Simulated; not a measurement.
Species: N. Configuration: 1s1 2s2 2p3 3s1 (not the ground configuration).

Method: Dirac Kohn-Sham, Wu-Cohen GGA, spin-unpolarised, spherical densities, finite nucleus; open shells fill j = l - 1/2 first; Fermi nuclear charge, rms radius 2.5582 fm; computed with a radial shooting solver on a logarithmic mesh with Libxc functionals.

Energy parts (hartree):
| part | energy |
|---|---|
| total | -39.07982 |
| kinetic | 38.96744 |
| electron-nucleus | -92.85026 |
| Hartree | 19.55814 |
| exchange-correlation | -4.75513 |

Orbitals (lengths in bohr, moments of r in powers of bohr; r(90%) holds 90 % of the orbital's charge):
orbital  occ.  eigenvalue (hartree)     <r>    <r^2>  r(90%)   <1/r>
1s1/2       1             -16.51980  0.2204  0.06535   0.393   6.871
2s1/2       2              -1.11398   1.153    1.596    1.83   1.267
2p1/2       2              -0.69700   1.112    1.578    1.88   1.202
2p3/2       1              -0.69556   1.113    1.581    1.89   1.201
3s1/2       1              -0.08290   5.114    30.17    7.72  0.2536

The highest occupied level is 3s1/2 at -2.256 eV. The density falls to 0.001 e/bohr^3 at r = 4.29 bohr.

Run time: the calculation behind this took 0.08 s of wall time on one thread of Arm Neoverse N1. The host was shared with other jobs.
